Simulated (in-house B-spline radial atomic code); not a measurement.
**Ionising Rn LXXVIII (Rn77+) with different functionals**

Computed with a radial B-spline atomic code at the basis-set limit: scalar-relativistic (spin-free X2C) Hamiltonian, Fermi nucleus of rms radius 5.6915 fm, spin-polarised at highest spin, spherical fractional occupations for the functionals, the average over the highest-spin determinants for Hartree-Fock. The ionisation energy is the difference of two self-consistent energies, [He] 2s2 2p5 → [He] 2s2 2p4, without Breit or QED terms; ε is the level of the shell that loses the electron (its least bound occupied spin orbital). There is no spin-orbit coupling in this Hamiltonian.

Hybrids are left out here: with spherical fractional occupations of an open shell their exact exchange keeps a self-interaction that integer-occupation calculations don't have.

| method | rung | ΔSCF (eV) | -ε(2p) (eV) |
| --- | --- | --- | --- |
| Hartree-Fock | Hartree-Fock | ? | ? |
| BP86 | GGA | 23027.6 | 22828.5 |
| BLYP | GGA | 23026.1 | 22827.3 |
| OLYP | GGA | 23029.3 | 22833.1 |
| RPBE | GGA | ? | ? |

Task: What does RPBE give?

Result: ΔSCF 23023.6 eV, and -ε(2p) = 22825.1 eV.

Task: What does Hartree-Fock give?

Result: ΔSCF 23022.1 eV, and -ε(2p) = 23025.4 eV.

Task: How do they compare with the NIST value?

Result: NIST lists 22160 eV ± 120 (tabulated theory, ground level to ground level). Errors run from +862.1 to +869.3 eV. The correlated functionals all miss on the same side by more than they spread, so the cause is common to them (spin-orbit coupling, Breit-QED terms, multiplet and fine-structure energies, or a listed next ion that isn't the cheapest removal here) and closeness doesn't rank the functionals. Hartree-Fock also lacks correlation.

Timing: 5 timed runs behind this took 0.07 to 0.16 s of wall time each (median 0.09 s), on one thread (processor not recorded).
